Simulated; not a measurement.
The numbers below are computed, except where a source is named.
Species: Rf2+. Configuration: [Rn] 5f14 7s1 6f1 (not the ground configuration).

Level of theory: Dirac Kohn-Sham, LDA (Slater exchange, Perdew-Wang correlation), spin-unpolarised, spherical densities, finite nucleus; open shells are shared between the two j in proportion to 2j + 1; Fermi nuclear charge, rms radius 5.95 fm (estimated from 0.836 A^(1/3) + 0.57 fm) (a radial shooting solver on a logarithmic mesh with Libxc functionals).

Energy parts (eV):
total: -1052892.39
kinetic: 1396116.59
electron-nucleus: -2815778.53
Hartree: 382721.58
exchange-correlation: -15952.03

Orbitals (lengths in bohr, moments of r in powers of bohr; <r^-3> diverges for s and p1/2):
orbital      occ.  eigenvalue (eV)  <r^-3>      <r^2>
1s1/2           2        -157032.7       -  0.0001816
2s1/2           2        -30827.79       -   0.002616
2p1/2           2        -29927.51       -   0.001737
2p3/2           4        -22743.52   55680   0.002888
3s1/2           2        -8091.278       -    0.01707
3p1/2           2        -7662.517       -    0.01507
3p3/2           4        -5955.416   14590    0.02106
3d3/2           4        -5279.269    2630    0.01555
3d5/2           6        -4961.873    1863    0.01710
4s1/2           2        -2219.812       -    0.07737
4p1/2           2        -2016.213       -    0.07577
4p3/2           4        -1544.479    4115     0.1009
4d3/2           4        -1223.642   715.4    0.09721
4d5/2           6        -1141.997   490.3     0.1046
4f5/2           6        -718.8960   129.6    0.09263
4f7/2           8        -695.6901   119.0    0.09599
5s1/2           2        -543.2810       -     0.3094
5p1/2           2        -456.4916       -     0.3262
5p3/2           4        -329.2886    1101     0.4351
5d3/2           4        -202.3904   166.6     0.5146
5d5/2           6        -183.8276   111.5     0.5580
6s1/2           2         -99.6530       -      1.454
6p1/2           2         -72.4490       -      1.758
6p3/2           4         -51.4279   168.9      2.550
5f5/2           6         -41.7188   17.66      1.020
5f7/2           8         -38.7068   15.71      1.087
7s1/2           1         -23.1020       -      8.426
6d3/2           0         -22.6049   13.66      5.003
6d5/2           0         -21.1297   8.747      5.554
7p1/2           0         -17.1682       -      11.53
7p3/2           0         -14.2322   25.26      15.78
6f5/2    0.428571          -6.5300  0.2295      31.04
6f7/2    0.571429          -6.4908  0.2247      31.58

The highest occupied level is 6f7/2 at -6.491 eV. The configuration is held as typed, so some empty levels lie below it. The electron density at the nucleus is 1.711e+07 e/bohr^3. Summed over all electrons, <r^2> = 83.02 bohr^2, which gives a Langevin (diamagnetic) susceptibility term of -65.8 x 10^-6 cm^3/mol.

Cost: the calculation behind this took 0.33 s (wall time) on one thread of Arm Neoverse N1. The host was shared with other jobs.
